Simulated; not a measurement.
Au+, 78 electrons, occupied as [Xe] 4f14 5d10 (the NIST ground configuration). Calculated with a radial shooting solver on a logarithmic mesh with Libxc functionals: scalar-relativistic Kohn-Sham, LDA (Slater exchange, VWN5 correlation), spin-polarised, spherical densities, finite nucleus; Fermi nuclear charge, rms radius 5.4371 fm.

X-ray form factor f0, the Fourier transform of the density (f0(0) = 78):

sin(theta)/lambda (1/angstrom)  f0 (electrons)
0.05                                    77.128
0.1                                     74.719
0.15                                    71.271
0.2                                     67.327
0.25                                    63.300
0.3                                     59.435
0.4                                     52.567
0.5                                     46.883
0.6                                     42.144
0.8                                     34.518
1                                       28.488
1.25                                    22.778
1.5                                     18.911
2                                       14.701

The calculation behind this took 8.1 s (wall time) on one thread (processor not recorded).
